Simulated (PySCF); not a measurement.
# How methods differ on the ionisation energy of Po(58+)

Po(58+) [Ar] 3d8 (3F) → Po(59+) [Ar] 3d7 (4F), as a difference of total energies. Computed with PySCF 2.14 in an uncontracted even-tempered set (17 s from 16 bohr⁻², ratio 2.5; 13 p from 20 bohr⁻², ratio 2.5; 7 d from 20 bohr⁻², ratio 2.5; 4 f from 81 bohr⁻², ratio 2.7; 3 g from 120 bohr⁻², ratio 2.7), with the spin-free X2C one-electron Hamiltonian (Gaussian nucleus). Correlated levels: outer shells: [Ne] frozen; virtual orbitals above 40 to 60 times the deepest correlated orbital energy dropped. The calculations carry no spin-orbit coupling.

```csv
method,ionisation energy (eV)
UHF,6135.3
LDA,6134.6
PBE,6134.8
PBE0,6135.5
r2SCAN,6137.3
BHandHLYP,6136.0
r2SCANh,6137.3
MP2 (outer shells),6136.8
SCS-MP2 (outer shells),6136.8
```

Spin-orbit coupling is strong in these open shells (close to jj coupling). The scalar numbers leave it out and a first-order estimate fails, so it can dominate the gap to the real levels.

Breit and QED terms and the two-electron picture change are absent.

For comparison: 6084 ± 6 eV (theoretical estimate listed by NIST; NIST Atomic Spectra Database, ionization energies).
